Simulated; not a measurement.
Values are calculated unless marked as measured or tabulated.
O3+, configuration [He] 2s2 2p1. Level of theory: non-relativistic Kohn-Sham, BLYP, spin-polarised, spherical densities, point nucleus; open shells are filled with parallel spins first (a radial shooting solver on a logarithmic mesh with Libxc functionals).

Normalised radial functions P(r) = r R(r), r in bohr:

```
   r/bohr * 1s up (the largest magnitude, 2, reaches the edge; | marks zero)
  0.01878 |                  *
  0.02545 |                        *
  0.03421 |                              *
  0.04637 |                                     *
  0.06234 |                                            *
  0.08382 |                                                  *
   0.1136 |                                                      *
   0.1527 |                                                      *
    0.207 |                                                *
   0.2783 |                                     *
   0.3771 |                        *
   0.5071 |            *
   0.6817 |    *
   0.9239 |*
    1.242 *
    1.684 *
    2.263 *
    3.068 *
```

1s up: eigenvalue -587.52 eV, 0 radial nodes, <r> = 0.199 bohr, 90 % of the charge inside 0.357 bohr.

Time and hardware: the run behind this took 0.06 s of wall time on one thread (processor not recorded).
